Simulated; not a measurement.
The numbers below are computed, except where a source is named.
All-electron atom: neutral thorium in [Rn] 6d2 7s2 (the NIST ground configuration). Level of theory: Dirac Kohn-Sham, BLYP, spin-unpolarised, spherical densities, finite nucleus; open shells fill j = l - 1/2 first; Fermi nuclear charge, rms radius 5.7848 fm (a radial shooting solver on a logarithmic mesh with Libxc functionals).

Normalised radial functions P(r) = r R(r) (large component), r in bohr:

```
   r/bohr * 6s1/2, o 6p1/2, + 6d3/2 (the largest magnitude, 0.98, reaches the edge; | marks zero, & curves that meet)
 0.002013                             +o *
 0.002362                             +o *
 0.002772                             +o *
 0.003253                             +o *
 0.003817                             +o *
  0.00448                             +o *
 0.005257                             +o *
 0.006169                             + o*
 0.007239                             + o*
 0.008496                             + o*
  0.00997                             +  &
   0.0117                             + *o
  0.01373                             +*  o
  0.01611                             &   o
  0.01891                            *+   o
  0.02219                           * |+   o
  0.02604                         *   |+   o
  0.03056                        *    |+  o
  0.03586                        *    |+  o
  0.04208                        *    | +o
  0.04938                         *   |o+
  0.05795                           *o|  +
    0.068                          o  |* +
   0.0798                        o    |   &
   0.0929                       o     |   + *
    0.109                       o     |  +   *
   0.1279                        o    | +    *
   0.1501                           o +  *
   0.1762                            &|  o
   0.2068                      *   +  |      o
   0.2426                   *    +    |        o
   0.2847                   *    +    |       o
   0.3341                        *+   |   o
   0.3921                           & |  *
   0.4601                    o        | +       *
     0.54                o            |    +         *
   0.6337                o            |      +      *
   0.7436                     o       |     * +
   0.8727                        *    |o    +
    1.024             *               | +        o
    1.202     *                    +  |                   o
     1.41  *                  +       |                       o
    1.655    *           +            |                        o
    1.942          *  +               |                    o
    2.279            +   *            |               o
    2.675            +         *      |          o
    3.139              +          *   |     o
    3.683                +           *|  o
    4.322                   +        *|o
    5.072                      +      &
    5.952                        +    &
    6.985                          +  &
    8.197                           + &
    9.619                            +&
    11.29                             &
    13.25                             &
```

6s1/2: eigenvalue -45.129 eV, 5 radial nodes at r = 0.0160, 0.0656, 0.169, 0.373, 0.816 bohr, <r> = 1.54 bohr, 90 % of the charge inside 2.18 bohr. 6p1/2: eigenvalue -28.709 eV, 4 radial nodes at r = 0.0543, 0.160, 0.375, 0.858 bohr, <r> = 1.72 bohr, 90 % of the charge inside 2.47 bohr. 6d3/2: eigenvalue -3.068 eV, 3 radial nodes at r = 0.157, 0.424, 1.11 bohr, <r> = 3.10 bohr, 90 % of the charge inside 4.82 bohr.

Run time: the run behind this took 0.2 s of wall time on one thread (processor not recorded).
